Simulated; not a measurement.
Reactions of CH$_{6}$FNSSi, SMILES `N[SiH2]C(F)S`.

Gas-phase electronic energies from the program, PBE0-D4/def2-TZVP geometries. CCSD(T)/CBS is the MP2 limit (def2-TZVPP, def2-QZVPP) plus CCSD(T) − MP2 in def2-TZVPP, frozen cores. This one scheme is used for every species, atoms too. For atomizations the MP2-based limit and the directly extrapolated one differ by several kJ/mol either way, and by 10 to 25 for some Ge, Se and Sn compounds, so smaller differences from it don't rank the levels. DFT in def2-TZVPP. Open shells (•) are unrestricted, without spin–orbit coupling. Spin–orbit coupling would lower the free atoms: a little for C, F, S, Si. def2 core potentials past Kr. For Sb outer-core shells are correlated without core-valence functions, so the limit isn't a true one: a few kJ/mol of doubt a bond, and 10 to 20 or more in all where bonds break to atoms. Each species was taken in one conformer, which may not be the lowest.

```
                                                         reaction  PBE-D4 (kJ/mol)  MP2/CBS(def2) (kJ/mol)  ωB97M-V (kJ/mol)  PBE0-D4 (kJ/mol)  CCSD(T)/CBS(def2) (kJ/mol)
                  `N[SiH2]C(F)S` + `C=N` → `C=NC(F)[SiH2]N` + H₂S              -17                     -14               -16               -18                         -15
                  `N[SiH2]C(F)S` + `BNC` → `BN(C)[SiH2]N` + `FCS`              -42                     -56               -52               -48                         -54
                  `N[SiH2]C(F)S` → C• + F• + 6 H• + N• + S• + Si•             3775                    3758              3727              3695                        3707
                            `N[SiH2]C(F)S` → `[CH]F` + `N[SiH2]S`              312                     312               288               312                         287
                        `N[SiH2]C(F)S` + H₂S → `N[SiH2]S` + `FCS`              -66                     -72               -67               -70                         -69
                             `N[SiH2]C(F)S` → `NC(F)S` + `[SiH2]`              316                     346               315               325                         321
`N[SiH2]C(F)S` + `[CH3][SbH][OH]` → `N[SiH2][SbH][OH]` + `CC(F)S`              -19                     -13               -13               -22                         -15
                    `N[SiH2]C(F)S` + `BN` → `BNC(F)S` + `N[SiH3]`               53                      52                50                51                          50
                                   `N[SiH2]C(F)S` → `CS[SiH](N)F`             -290                    -328              -305              -302                        -314
       `N[SiH2]C(F)S` + `[AlH2][SH]` → `N[SiH2][S][AlH2]` + `FCS`              -76                     -85               -77               -81                         -80
```

Largest T1 diagnostic: 0.018, for `[CH]F`.

Wall times of runs on species here (3 to 14 atoms): PBE0-D4/def2-TZVPP single point (20 runs), 0.25 to 7 s each on 2 to 4 threads, plus one NVIDIA H100 GPU for one of the runs; B97M-V/def2-TZVPP single point (15 runs), 0.55 to 17 s each on 2 to 4 threads; wB97M-V/def2-TZVPP single point (20 runs), 0.7 to 20 s each on 2 to 4 threads, plus one NVIDIA H100 GPU for one of the runs; CCSD(T)/def2-QZVPP single point (7 runs), 2.1 to 59 s each on 2 to 4 threads; CCSD(T)/def2-TZVPP single point (20 runs), 0.3 s to 7.2 min each on 2 to 4 threads, plus one NVIDIA H100 GPU for one of the runs; PBE0-D4/def2-TZVP vibrational analysis (15 runs), 0.9 s to 4.3 min each on 2 to 4 threads. They ran on various AMD EPYC, Arm Neoverse and Intel Xeon processors (where recorded). Some hosts and some GPUs were shared, so the times are rough. The program was a development build.
